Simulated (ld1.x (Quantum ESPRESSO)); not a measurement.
## How hard is this Am (Z = 95) TM potential?

* Element: americium
* Generator: ld1.x (Quantum ESPRESSO) 7.5
* Type: norm-conserving Troullier–Martins (Kleinman–Bylander form)
* Functional: PBEsol
* Relativity: scalar-relativistic
* Frozen core: [Xe] 4f14 5d10 6s2
* Valence charge: 15
* Reference configuration: 5f7 6p6 6d0 7s1 7p0 (charge +1)
* Partial waves: 6p (bound): rc 2.80 bohr; 6d (bound, empty): rc 4.20 bohr; 5f (bound): rc 1.15 bohr; 7s (bound): rc 2.95 bohr
* Local potential: the s channel
* Core correction: Bessel-smoothed model core inside 0.55 bohr

The pseudo-atom Hamiltonian at the reference potential is diagonalised in spherical Bessel functions j_l(qr) that vanish at 20 bohr, with q² up to the cutoff. All-electron valence levels (Ry): 6p -2.1497, 7p -0.3689, 6d -0.4961, 5f -0.6499, 7s -0.6641.

Problem. How do the lowest levels (Ry) of each channel move with the cutoff, and are there ghosts?

Solution.

```tsv
cutoff (Ry)	p #1	p #2	p #3	d #1	d #2	f #1	f #2	s #1	s #2	Σ f·Δε (mRy)
8	-2.1267	-0.3446	-0.1137	-0.4925	-0.1355	-0.0739	0.0219	-0.6625	-0.2038	4171.4
12	-2.1488	-0.3448	-0.1138	-0.4960	-0.1359	-0.0739	0.0219	-0.6635	-0.2041	4037.6
21	-2.1497	-0.3448	-0.1138	-0.4961	-0.1359	-0.0740	0.0217	-0.6640	-0.2042	4031.2
30	-2.1498	-0.3448	-0.1138	-0.4961	-0.1359	-0.0742	0.0212	-0.6641	-0.2042	4029.3
45	-2.1498	-0.3448	-0.1138	-0.4961	-0.1359	-0.0750	0.0189	-0.6641	-0.2042	4023.3
55	-2.1498	-0.3448	-0.1138	-0.4961	-0.1359	-0.0773	0.0114	-0.6641	-0.2042	4007.2
70	-2.1498	-0.3448	-0.1138	-0.4961	-0.1359	-0.2494	-0.0682	-0.6641	-0.2042	2802.8
100	-2.1498	-0.3448	-0.1138	-0.4961	-0.1359	-0.5919	-0.0716	-0.6641	-0.2042	405.2
120	-2.1498	-0.3448	-0.1138	-0.4961	-0.1359	-0.6359	-0.0717	-0.6641	-0.2042	97.2
180	-2.1498	-0.3448	-0.1138	-0.4961	-0.1359	-0.6497	-0.0718	-0.6641	-0.2042	0.6
230	-2.1498	-0.3448	-0.1138	-0.4961	-0.1359	-0.6497	-0.0718	-0.6641	-0.2042	0.3
400	-2.1498	-0.3448	-0.1138	-0.4961	-0.1359	-0.6498	-0.0718	-0.6641	-0.2042	0.0
```

Result: no extra level below or beside the all-electron valence levels (p, d, f, s tested); 10 mRy is reached at 160 Ry and 1 mRy at 180 Ry.

Its largest configuration-test error is -1576 meV.

Time and hardware: the run behind this took 3.2 s on one thread (processor not recorded).
